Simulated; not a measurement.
C₆H₂₀N₂O₂Si₂W⁻, that is W(NH)2(OSiMe3)2 with one electron more. Total charge -1; doublet. Geometry PBE-D4/def2-SVP; atoms count from 1.

```xyz
33

W    -0.9671    0.9377   -0.2418
N     0.7090    0.5374   -0.8873
H     1.3133    0.9829   -1.5934
N    -2.0226    2.3383   -0.7235
H    -1.9477    3.1281   -1.3799
O    -0.4510    1.4601    1.6005
Si    1.0503    1.6636    2.2931
C     2.0867    0.0806    2.2180
C     0.7691    2.1436    4.1117
C     2.0163    3.0598    1.4444
H     3.1007    0.2176    2.6515
H     2.1722   -0.2074    1.1487
H     1.5826   -0.7491    2.7564
H     0.2093    1.3445    4.6407
H     1.7286    2.3056    4.6480
H     0.1702    3.0755    4.1824
H     2.1761    2.7862    0.3817
H     1.4365    4.0059    1.4686
H     3.0053    3.2395    1.9182
O    -1.9626   -0.5792   -1.0403
Si   -1.4309   -1.8955   -1.9112
C    -0.1095   -2.8734   -0.9701
C    -0.7168   -1.3693   -3.5874
C    -2.9394   -3.0111   -2.2179
H    -0.4937   -3.2080    0.0162
H     0.7464   -2.1898   -0.7892
H     0.2408   -3.7650   -1.5332
H     0.1500   -0.7025   -3.4044
H    -0.3779   -2.2380   -4.1921
H    -1.4679   -0.8020   -4.1756
H    -3.3762   -3.3480   -1.2550
H    -3.7283   -2.4565   -2.7676
H    -2.6718   -3.9120   -2.8103
```

In the def2 sets W takes a core potential; there is no spin–orbit coupling. Single mean-field runs in def2-TZVP are fitted with def2-universal-jkfit. The highest occupied level of the relaxed charge -1 doublet lies above zero (up to 0.14 eV). Energy differences put its binding near zero (0.06 eV; each at its own geometry, against the charge 0 singlet, at PBE0-D4/def2-TZVP), which leaves it undecided.

Question: Estimate the Mulliken populations of the heavy atoms from the PBE0/def2-TZVP orbitals of the program.

Answer: 
```
atom  charge (e)  spin (α − β)  d electrons
  W1        1.04          0.94         3.71
  N2       -0.80          0.02            –
  N4       -0.72          0.00            –
  O6       -0.58         -0.01            –
 Si7        0.62          0.01            –
  C8       -0.51          0.00            –
  C9       -0.51          0.00            –
 C10       -0.51          0.00            –
 O20       -0.58          0.00            –
Si21        0.62          0.00            –
 C22       -0.51         -0.01            –
 C23       -0.51          0.00            –
 C24       -0.51          0.00            –
```
Mulliken values depend strongly on the basis.

Question: Where does the spin sit?

Answer: Summed by element: W 0.94, N 0.02, H 0.05, O -0.01, Si 0.01, C -0.01, of 1 unpaired in all. Largest on single atoms: W1 0.94, N2 0.02, H5 0.01.

Question: And the Mayer bond orders between heavy atoms (over 0.3)?

Answer: W1–N2 1.81 (1.84 Å); W1–N4 2.00 (1.82 Å); W1–O6 0.80 (1.98 Å); W1–O20 0.80 (1.98 Å); O6–Si7 1.25 (1.67 Å); Si7–C8 0.96 (1.89 Å); Si7–C9 0.95 (1.90 Å); Si7–C10 0.94 (1.90 Å); O20–Si21 1.25 (1.67 Å); Si21–C22 0.96 (1.89 Å); Si21–C23 0.94 (1.90 Å); Si21–C24 0.95 (1.90 Å).
